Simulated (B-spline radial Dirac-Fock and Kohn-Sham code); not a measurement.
Elastic and transport cross sections of plutonium for electrons

Level of theory: relativistic (Dirac) partial waves in the static field of the Dirac-Fock atom with Furness-McCarthy exchange, without polarisation or absorption potentials; a radial atomic solver. σ_tr1 and σ_tr2 weight the cross section with 1 − P₁ and 1 − P₂ of cos θ; "backward" is the share scattered beyond 90°.

| energy (eV) | σ (a₀²) | σ_tr1 (a₀²) | σ_tr2 (a₀²) | σ/σ_tr1 | backward (%) |
| --- | --- | --- | --- | --- | --- |
| 2770 | 8.61 | 1.04 | 1.08 | 8.27 | 5.1 |
| 3000 | 8.27 | 0.950 | 1.00 | 8.71 | 4.8 |
| 4470 | 6.73 | 0.586 | 0.691 | 11.5 | 3.3 |
| 4930 | 6.39 | 0.518 | 0.629 | 12.3 | 3.0 |
| 5000 | 6.34 | 0.508 | 0.620 | 12.5 | 2.9 |
| 5540 | 6.00 | 0.446 | 0.561 | 13.5 | 2.6 |
| 6710 | 5.41 | 0.347 | 0.461 | 15.6 | 2.1 |
| 10000 | 4.33 | 0.202 | 0.299 | 21.4 | 1.4 |
| 11000 | 4.10 | 0.177 | 0.268 | 23.2 | 1.3 |
| 18800 | 3.00 | 0.0827 | 0.140 | 36.2 | 0.76 |
| 19300 | ? | ? | ? | ? | ? |
| 20000 | 2.89 | 0.0757 | 0.129 | 38.2 | 0.71 |
| 21600 | 2.76 | 0.0677 | 0.117 | 40.8 | 0.66 |
| 30000 | 2.26 | 0.0419 | 0.0764 | 54.0 | 0.47 |

Problem. Fill in the row for 19.3 keV.

Solution. σ = 2.95 a₀², σ_tr1 = 0.0797 a₀², σ_tr2 = 0.135 a₀², σ/σ_tr1 = 37.0, backward 0.74 %. The ratio σ/σ_tr1 is roughly the number of elastic collisions that randomise the direction.

Values without a named source are computed, but for edge energies of neutral atoms, which are taken from tables.
